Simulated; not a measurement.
`[CH3][SnH]([F])[Cl]`. Charge 0, multiplicity 1. Sn: def2 effective core potential.

```xyz
8

C    -0.317   -0.233    1.137
Sn    0.240    0.364   -0.813
F     2.051   -0.227   -1.048
Cl   -0.977   -0.869   -2.356
H    -0.170   -1.310    1.214
H     0.309    0.279    1.867
H    -1.365    0.008    1.311
H     0.229    1.988   -1.311
```

Question: List the harmonic frequencies (cm⁻¹, unscaled) at PBE0-D4/def2-TZVP. (Best estimate.)

Answer: the program gave: 58, 121, 148, 154, 376, 539, 554, 568, 623, 783, 791, 1231, 1445, 1447, 1975, 3076, 3178, 3182.

Question: Is this a minimum?

Answer: Yes, all 18 modes are real.

Question: Give the ideal-gas thermochemistry at 298.15 K and 1 bar (rigid rotor, harmonic oscillator; point group C1, symmetry number 1).

Answer: Zero-point energy 121.1 kJ/mol; H(298) − E = 141.6 kJ/mol; entropy 357.6 J/(mol·K), of which translation 174.2, rotation 114.4, vibration 69.0; G(298) − E = 35.0 kJ/mol. Modes under 100 cm⁻¹ are hindered rotations or soft bends, so the harmonic entropy is rough.

Question: Rotational constants (cm⁻¹)?

Answer: 0.1391, 0.07619, 0.05981.

Wall-clock times of runs on this molecule (8 atoms): PBE0-D4/def2-TZVP relaxation, 14 s; PBE0-D4/def2-TZVP vibrational analysis, 67 s. They ran on 4 threads of Intel Xeon Platinum 8488C. The hosts were shared, and the program was a development build.
